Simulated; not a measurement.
Reactions of `[SiH3][NH][SnH3]`.

Isolated molecules relaxed with PBE0-D4/def2-TZVP; ΔE leaves out vibrations. CBS: MP2 limit from def2 TZ/QZ plus the TZ coupled-cluster correction, frozen cores. This one scheme is used for every species. DFT in def2-TZVPP. def2 core potentials past Kr. For Cd, Ge, In, Sn, Te outer-core shells are correlated without core-valence functions, which leaves a few kJ/mol of doubt a bond. Scalar relativity is left out up to krypton. One conformer a species, not always the lowest.

```tsv
reaction	CCSD/CBS(def2) (kcal/mol)	PBE0-D4 (kcal/mol)	r2SCAN-D4 (kcal/mol)	PBE-D4 (kcal/mol)
`[SiH3][NH][SnH3]` + `[AlH2][SH]` → `[AlH2][S][SnH3]` + `N[SiH3]`	-15.1	-16.7	-16.1	-16.3
`[SiH3][NH][SnH3]` + H₂ → `[SnH4]` + `N[SiH3]`	-3.3	-5.6	-4.5	-4.8
`[SiH3][NH][SnH3]` + `[OH][In]([SH])[Cl]` → `[SiH3][O][In]([SH])[Cl]` + `[NH2][SnH3]`	-10.4	-9.1	-9.9	-8.4
`[SiH3][NH][SnH3]` + `[OH][AlH][CH2]F` → `F[CH2][AlH][O][SiH3]` + `[NH2][SnH3]`	-11.7	-11.2	-12.3	-10.8
`[SiH3][NH][SnH3]` + `[BH2][GeH2][CH3]` → `[BH2][GeH2][CH2][SiH3]` + `[NH2][SnH3]`	13.5	11.6	12.4	10.7
`[SiH3][NH][SnH3]` + `ClC[TeH]` → `[SiH3][Te]CCl` + `[NH2][SnH3]`	0.4	-2.5	-1.4	-3.7
`[SiH3][NH][SnH3]` + `CCN` → `CC[NH][SnH3]` + `N[SiH3]`	3.7	3.6	3.3	3.0
`[SiH3][NH][SnH3]` + `B[SiH2]N` → `B[SiH2]N[SiH3]` + `[NH2][SnH3]`	1.2	0.5	0.5	0.1
`[SiH3][NH][SnH3]` + `[OH][Cd][OH]` → `[OH][Cd][O][SiH3]` + `[NH2][SnH3]`	-11.5	-11.2	-12.0	-10.3
`[SiH3][NH][SnH3]` + `N[SiH](O)F` → `N[SiH](F)[O][SnH3]` + `N[SiH3]`	-8.3	-8.0	-9.1	-8.3
```

Question: Give the CCSD(T)/CBS values in the same order. (Best estimate.)

Answer: The calculation gave: -15.2, -2.2, -10.1, -11.3, 13.0, -0.2, 3.5, 1.0, -11.2, -8.3 kcal/mol.

Largest T1 diagnostic: 0.017, for `[OH][Cd][OH]`.

Wall times of runs on species here (2 to 13 atoms): PBE-D4/def2-TZVPP single point (23 runs), 0.1 to 4.6 s each; PBE0-D4/def2-TZVP vibrational analysis (18 runs), 0.15 s to 3.5 min each. They ran on 2 to 4 threads of various AMD EPYC, Arm Neoverse and Intel Xeon processors (where recorded). Some hosts were shared, and the program was a development build.
